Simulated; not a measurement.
`CN(C)B(F)F` + `C=N` → `C=NB(F)F` + `CNC` at 600 K and 1 bar (ligand exchange at a B–N bond).

Calculated with an electronic-structure code (gas phase, PBE0-D4/def2-TZVP geometries, no zero-point term in ΔE). CBS: MP2 limit from def2 TZ/QZ plus the TZ coupled-cluster correction, frozen cores. This one scheme is used for every species. Each species was taken in one conformer, which may not be the lowest.

| species | CCSD(T)/CBS energy (Eh) | H − E (kJ/mol) | S (J/(mol·K)) |
| --- | --- | --- | --- |
| `CN(C)B(F)F` | -358.96075 | 307.0 | 425.7 |
| `C=N` | -94.52360 | 129.6 | 259.4 |
| `C=NB(F)F` | -318.45710 | 150.8 | 367.8 |
| `CNC` | -135.00321 | 284.6 | 333.5 |

H − E and S are ideal-gas, rigid-rotor, harmonic terms from PBE0-D4/def2-TZVP, for one conformer and one mirror image of each species. 1 Eh = 2625.50 kJ/mol, R = 8.31446 J/(mol·K).

**Question.** By hand: ΔE, ΔH, ΔS and ΔG.

**Answer.** ΔE = (-318.45710) + (-135.00321) − (-358.96075) − (-94.52360) = 0.02404 Eh = 63.1 kJ/mol. Δ(H − E) = 150.8 + 284.6 − 307.0 − 129.6 = -1.2, so ΔH = 61.9 kJ/mol. ΔS = 367.8 + 333.5 − 425.7 − 259.4 = 16.2 J/(mol·K). ΔG = 61.9 − 600 × (16.2)/1000 = 52.2 kJ/mol.

**Question.** By hand: the equilibrium constant, and the temperature at which ΔG would vanish if ΔH and ΔS stayed fixed.

**Answer.** log₁₀ K = −ΔG/(RT ln 10) = -4.5. ΔG = 0 at ΔH/ΔS = 3821 K, far beyond where these terms or the molecules hold.

ΔH outweighs TΔS. A doubt of 5 kJ/mol in ΔE shifts log₁₀ K by 0.4 here. Other conformers and mirror images would add mixing entropy, several J/(mol·K) or more a flexible species. These are equilibria of isolated gas molecules and say nothing of rates. Largest T1 diagnostic: 0.013 (customary marks: 0.02 for closed shells, 0.045 for open ones).

Wall times of runs on species here (5 to 12 atoms): PBE0-D4/def2-TZVP relaxation (4 runs), 8.5 to 30 s each; PBE0-D4/def2-TZVP vibrational analysis (4 runs), 11 s to 3.2 min each. They ran on 2 to 4 threads of Arm Neoverse V1 or Arm Neoverse V2 (where recorded). Some hosts were shared, so the times are rough. The program was a development build.
